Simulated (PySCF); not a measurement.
# Electron correlation in As (arsenic, neutral)

[Ar] 3d10 4s1 4p3 5s1, high-spin 6S determinant (an excited configuration). Calculation: PySCF 2.14, in aug-cc-pVTZ-PP with one added diffuse shell each of s, d, f type with ECP10MDF (7s5p5d3f, 68 functions); a scalar-relativistic core potential. Frozen: 3s2 3p6 3d10; 5 electrons correlated.

```tsv
level	correlation energy (mhartree)
CCSD	-33.83
(T)	-0.65
CCSD(T)	-34.48
```

Diagnostics: T1 = 0.018, D1 = 0.0573, largest double amplitude 0.023.

Question: Is a single reference adequate?

Answer: Yes, within this model without spin-orbit coupling: T1 lies below 0.03 and no double amplitude reaches 0.07.
